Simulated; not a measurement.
The aim was a calculation of Cl4Zr, charge -1, doublet, at a GFN2-xTB geometry (such geometries of metal compounds can be far from the true shape) (the multiplicity is a formal guess) (all electrons, no relativity) (a gas-phase anion, which may not be bound at this level) with HF/3-21G.

Here is a job for the program.
Input:
```yaml
crystal:
  periodic: [false, false, false]
  atoms:
    - {symbol: Zr, position_ang: [0.00000000, 0.00000000, 0.00000000]}
    - {symbol: Cl, position_ang: [3.52155910, -1.10624902, -2.40702935]}
    - {symbol: Cl, position_ang: [1.26539886, 0.91186168, 4.12143540]}
    - {symbol: Cl, position_ang: [-1.92880438, 3.54811884, -1.76338370]}
    - {symbol: Cl, position_ang: [-2.85815358, -3.35373152, 0.04897766]}
basis:
  gaussian:
    orbitals: 3-21G.json
hamiltonian:
  xc: hf
total_charge: -1
magnetization: {spin_polarized: true, initial_magnetization: 1}
```
The basis file holds 3-21G in the JSON format of the Basis Set Exchange.

The log (banner, timings and long lists left out):

```
Functional definition: HF
1005 factors; integrals over basis functions are off by at most 1.6e-4 eV
mean field evaluation 1: about -145599.6410 eV, gradient 2.6e1 eV
mean field evaluation 2: about -145599.6455 eV, gradient 2.6e1 eV
mean field evaluation 4: about -145214.2870 eV, gradient 1.9e2 eV
mean field evaluation 8: about -145614.5370 eV, gradient 8.1e0 eV
mean field evaluation 16: about -145618.1869 eV, gradient 8.2e-1 eV
mean field evaluation 32: about -145618.2452 eV, gradient 3.4e-1 eV
mean field evaluation 64: about -145610.8418 eV, gradient 9.7e0 eV
mean field evaluation 96: about -145618.4139 eV, gradient 3.4e-1 eV
mean field evaluation 128: about -145619.0104 eV, gradient 1.2e-3 eV
mean field evaluation 160: about -145618.9888 eV, gradient 1.9e-1 eV
mean field evaluation 192: about -145618.2031 eV, gradient 1.8e-4 eV
mean field evaluation 224: about -145618.2388 eV, gradient 8.0e-2 eV
mean field evaluation 256: about -145618.7714 eV, gradient 4.1e-2 eV
mean field evaluation 288: about -145619.0104 eV, gradient 2.4e-6 eV
mean field evaluation 320: about -145618.2180 eV, gradient 9.4e-2 eV
mean field evaluation 352: about -145617.2949 eV, gradient 1.1e0 eV
mean field evaluation 384: about -145618.2241 eV, gradient 5.7e-2 eV
mean field evaluation 416: about -145618.9966 eV, gradient 4.1e-1 eV
mean field evaluation 448: about -145618.5326 eV, gradient 4.3e0 eV
mean field evaluation 480: about -145615.5456 eV, gradient 1.9e0 eV
mean field evaluation 512: about -145619.0073 eV, gradient 1.7e-2 eV
mean field evaluation 544: about -145619.0040 eV, gradient 2.5e-2 eV
mean field evaluation 576: about -145618.9827 eV, gradient 1.1e-1 eV
mean field evaluation 608: about -145618.9881 eV, gradient 6.4e-2 eV
mean field evaluation 640: about -145618.3340 eV, gradient 4.6e-1 eV
mean field evaluation 672: about -145614.9586 eV, gradient 9.8e0 eV
mean field evaluation 704: about -145618.3739 eV, gradient 1.3e0 eV
mean field evaluation 736: about -145619.0093 eV, gradient 1.9e-2 eV
mean field evaluation 768: about -145618.8609 eV, gradient 2.1e-1 eV
mean field evaluation 800: about -145617.2248 eV, gradient 3.8e0 eV
mean field evaluation 832: about -145616.7251 eV, gradient 1.6e-1 eV
mean field evaluation 864: about -145618.0096 eV, gradient 3.4e-3 eV
mean field evaluation 896: about -145616.5535 eV, gradient 2.0e0 eV
mean field evaluation 928: about -145618.9991 eV, gradient 1.0e-1 eV
mean field evaluation 960: about -145618.9854 eV, gradient 1.1e0 eV
mean field evaluation 992: about -145618.2243 eV, gradient 9.8e-3 eV
mean field evaluation 1024: about -145618.2529 eV, gradient 1.5e-3 eV
mean field evaluation 1056: about -145618.8066 eV, gradient 8.0e-1 eV
mean field evaluation 1088: about -145618.9883 eV, gradient 1.9e-1 eV
mean field evaluation 1120: about -145618.9920 eV, gradient 6.3e-2 eV
mean field evaluation 1152: about -145618.9987 eV, gradient 1.3e-1 eV
mean field -145619.01040669 eV, -5351.3999283355 hartree, gradient 2.4e-6 eV, S^2 2.594596; 23 other end points of the search recorded, 0 dependent functions left out
reference -145619.01040669 eV, -5351.3999283355 hartree; 55, 54 occupied and 36, 37 virtual orbitals, 1005 factors
Total energy: -145619.01040669 eV, -5351.3999283355 hartree
```

**Question.** Diagnose this run.

**Answer.** Coordinates in bohr were typed under position_ang. The run ends without an error, but with the wrong result: -5351.39993 Eh against -5351.80289 Eh for the correct input (252.9 kcal/mol). Signs: <S^2> 2.59 in place of 0.75. Mend: convert them to ångström.
Input:
```diff
-    - {symbol: Cl, position_ang: [3.52155910, -1.10624902, -2.40702935]}
-    - {symbol: Cl, position_ang: [1.26539886, 0.91186168, 4.12143540]}
-    - {symbol: Cl, position_ang: [-1.92880438, 3.54811884, -1.76338370]}
-    - {symbol: Cl, position_ang: [-2.85815358, -3.35373152, 0.04897766]}
+    - {symbol: Cl, position_ang: [1.86352882, -0.58540177, -1.27374508]}
+    - {symbol: Cl, position_ang: [0.66962024, 0.48253642, 2.18096969]}
+    - {symbol: Cl, position_ang: [-1.02067932, 1.87758363, -0.93314247]}
+    - {symbol: Cl, position_ang: [-1.51246974, -1.77471829, 0.02591786]}
 basis:
```
